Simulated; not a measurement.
A set of 12 reactions (ligand exchange), with CCSD(T)/CBS values in kJ/mol:

```csv
reaction,ΔE
`CB[CH2][SbH2]` + `C#CO` → `C#C[O][SbH2]` + `CBC`,-5.2
`C[C](=N)[SnH3]` + `C#CN` → `C#C[NH][SnH3]` + `CC=N`,-29.5
`[F][GeH2][GaH2]` + `C[SeH]` → `C[Se][GaH2]` + `[F][GeH3]`,-85.9
`[PH2][GaH2]` + `PP` → `P[PH][GaH2]` + PH₃,-5.2
`O[SiH2][SiH2]O` + `NBO` → `OBN[SiH2]O` + `O[SiH3]`,-71.0
`[F][AlH][CH2][SiH3]` + `CN[SiH3]` → `C[N]([SiH3])[AlH][F]` + `C[SiH3]`,-87.8
`[SiH3][SiH2][TeH]` + `N[AsH2]` → `N[AsH][TeH]` + `[SiH3][SiH3]`,-2.9
`N#[C][GeH]([F])[Cl]` + HI → `[F][GeH]([Cl])[I]` + `C#N`,-74.9
`FB(Cl)Cl` + `C=N` → `C=NB(F)Cl` + HCl,5.8
`S[SiH2]CCl` + CH₃SH → `CS[SiH2]S` + `CCl`,-70.9
`C=N[SiH2]N` + `N[Si](O)(F)F` → `N[SiH2]O[Si](N)(F)F` + `C=N`,-82.1
`N[Si](F)([SiH3])S` + `CBS` → `CBS[SiH3]` + `N[SiH](F)S`,-58.2
```

Computed with an electronic-structure code on PBE0-D4/def2-TZVP structures; ΔE is electronic, products minus reactants. CBS: MP2 limit from def2 TZ/QZ plus the TZ coupled-cluster correction, frozen cores. This one scheme is used for every species. Functionals use def2-TZVPP. B3LYP here is the variant with VWN-RPA as its local correlation; programs differ in this. def2 core potentials past Kr. For As, Ga, Ge, I, Sb, Se, Sn, Te outer-core shells are correlated without core-valence functions, which leaves a few kJ/mol of doubt a bond. Scalar relativity is left out up to krypton. One conformer a species, not always the lowest.

Give the mean, mean absolute and largest difference (level minus CCSD(T)/CBS, kJ/mol) for: PBE-D4, r2SCAN-D4, PBE0-D4, B3LYP-D4, r2SCAN, B3LYP, HF/def2-TZVPP, MP2/def2-TZVPP, SCS-MP2/def2-TZVPP, CCSD/def2-TZVPP, CCSD(T)/def2-TZVPP, MP2/def2-QZVPP, SCS-MP2/def2-QZVPP, MP2/CBS(def2). (Estimate.)

Computed: 
```tsv
level	mean	mean absolute	largest
PBE-D4	3.9	7.8	23.0
r2SCAN-D4	-0.5	3.7	-9.6
PBE0-D4	2.8	5.0	16.1
B3LYP-D4	-1.0	5.6	-15.3
r2SCAN	-0.2	3.8	-10.6
B3LYP	0.5	7.5	-22.0
HF/def2-TZVPP	-3.4	9.1	-29.1
MP2/def2-TZVPP	-0.9	4.1	-8.2
SCS-MP2/def2-TZVPP	-1.0	4.1	9.7
CCSD/def2-TZVPP	1.9	3.5	12.4
CCSD(T)/def2-TZVPP	1.9	2.5	12.2
MP2/def2-QZVPP	-2.3	3.8	-9.4
SCS-MP2/def2-QZVPP	-2.2	3.5	-8.8
MP2/CBS(def2)	-2.8	4.3	-10.0
```

The largest T1 diagnostic in the set is 0.015, for `C#C[O][SbH2]` (customary mark 0.02).

CCSD(T)/CBS is a level of theory with its own doubt, and the functionals carry their triple-zeta basis error, so these figures describe this set and don't rank the functionals.

Wall-clock times of runs on species here (2 to 13 atoms): PBE-D4/def2-TZVPP single point (47 runs), 0.25 to 7 s each on 2 to 4 threads, plus one NVIDIA H100 GPU for one of the runs; r2SCAN-D4/def2-TZVPP single point (47 runs), 0.6 to 7.5 s each on 2 to 4 threads, plus one NVIDIA H100 GPU for one of the runs; MP2/def2-QZVPP single point (33 runs), 4.3 to 35 s each on 2 to 4 threads, plus one NVIDIA H100 GPU for one of the runs; PBE0-D4/def2-TZVP vibrational analysis (42 runs), 1.5 s to 3.4 min each on 2 to 4 threads. They ran on various AMD EPYC, Arm Neoverse and Intel Xeon processors (where recorded). Some hosts and some GPUs were shared, so the times are rough. The program was a development build.
